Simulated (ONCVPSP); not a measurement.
Which change was made? (Pa, ONCV)

Pa, optimised norm-conserving Vanderbilt (ONCV), made with ONCVPSP 4.0.1 (PBE, scalar-relativistic). Core [Xe] 4f14 5d10, reference 5f2 6s2 6p6 6d1 (charge +2). Waves: 6s: rc 2.65 bohr, ncon 3, nbas 6, qcut 4.9 1/bohr, 2 projectors, debl 3.1 Ha; 6p: rc 2.65 bohr, ncon 3, nbas 7, qcut 5.5 1/bohr, 2 projectors, debl 3.6 Ha; 6d: rc 3.70 bohr, ncon 4, nbas 9, qcut 3.5 1/bohr, 1 projector; 5f: rc 1.30 bohr, ncon 4, nbas 7, qcut 7.3 1/bohr, 2 projectors, debl 1.5 Ha. Local part: polynomial inside 1.05 bohr (lpopt 5, dvloc0 -1 Ha). Core correction: Teter function, fcfact 5, rcfact 1.35.

In the s channel the program set the typed energies aside and used -2.151, 0.050 Ha.

Cutoffs, loose and tight: the cutoffs (Ha) at which the residual kinetic energy of the hardest occupied pseudo-wave falls to 1 and 0.1 mHa per electron. They do not see the model core or the augmentation charge, which bear on the density cutoff. Test errors are all-electron minus pseudo excitation energies from the reference, over the configurations 5f2 6s2 6p6 6d1 7s2; 5f2 6s2 6p6 6d1 7s1; 5f2 6s2 6p6 6d0; 5f2 6s2 6p6 6d1.5 7s1.5; variants that change the core or the reference have their own tests.

The base gives: outcome: generated, projector energies reset by the program; cutoff, loose: 113 Ha; cutoff, tight: 130 Ha; bound ghosts: s, p, d; GHOST(+) flags above zero: s, f; largest test error (meV): +13.

(1) After one change the result is: outcome: generated, projector energies reset by the program; cutoff, loose: 113 Ha; cutoff, tight: 130 Ha; bound ghosts: s, p, d; GHOST(+) flags above zero: s; largest test error (meV): +22. Which change was it?
A. reference 5f2 6s2 6p6 6d1 7s1; wave 6s: rc 2.65 bohr, ncon 3, nbas 6, qcut 4.9 1/bohr, 2 projectors, debl 3.1 Ha becomes 6s+7s: rc 2.65 bohr, ncon 3, nbas 6, qcut 4.9 1/bohr, 2 projectors
B. d: rc 5.22
C. s: qcut 6; p: qcut 6.8; d: qcut 4.3; f: qcut 9
D. local potential polynomial inside 0.85 bohr (lpopt 5, dvloc0 0 Ha)

Answers

(1) D. The others give: reference 5f2 6s2 6p6 6d1 7s1; wave 6s: rc 2.65 bohr, ncon 3, nbas 6, qcut 4.9 1/bohr, 2 projectors, debl 3.1 Ha becomes 6s+7s: rc 2.65 bohr, ncon 3, nbas 6, qcut 4.9 1/bohr, 2 projectors → outcome: generated; cutoff, loose: 113 Ha; cutoff, tight: 129 Ha; bound ghosts: s, p, d; GHOST(+) flags above zero: f; largest test error (meV): -77 | s: qcut 6; p: qcut 6.8; d: qcut 4.3; f: qcut 9 → outcome: generated, projector energies reset by the program; cutoff, loose: 67 Ha; cutoff, tight: 115 Ha; bound ghosts: s, p, d; GHOST(+) flags above zero: none; largest test error (meV): -17 | d: rc 5.22 → outcome: generated, projector energies reset by the program; cutoff, loose: 113 Ha; cutoff, tight: 130 Ha; bound ghosts: s, p, d; GHOST(+) flags above zero: s, f; largest test error (meV): +82.

Time and hardware: 5 timed runs behind this took 5.3 to 5.6 s of wall time each (median 5.4 s), on one thread (processor not recorded).
